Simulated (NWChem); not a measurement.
Species: C$_{2}$H$_{2}$O$_{3}$; SMILES O=C1OCO1

```xyz
7

O      0.0000     0.0000     1.7483
C      0.0000     0.0000     0.5734
O      0.0000    -1.0089    -0.3432
C      0.0000     0.0000    -1.3381
O      0.0000     1.0089    -0.3432
H     -0.9151     0.0000    -1.9501
H      0.9151     0.0000    -1.9501
```
Atoms are numbered in this order, from 1.

Results from NWChem. Pople sets run with spherical d functions. Structure relaxed at the PBE0/def2-SVP level. Atomic charges in e: unrestrained fits to the electrostatic potential beside Mulliken populations; buried atoms are poorly determined by the fit.

For level B3LYP/def2-SVP:

```
Quantity     Result
-----------  ------
Mulliken O1   -0.14
ESP C2         0.94
Mulliken C2    0.28
Mulliken O3   -0.29
Mulliken O5   -0.29
```

Question: Estimate the same quantities for level Hartree-Fock/6-31G*.

Answer: 
* **Mulliken O1**: -0.53
* **ESP C2**: 1.05
* **Mulliken C2**: 1.06
* **Mulliken O3**: -0.62
* **Mulliken O5**: -0.62
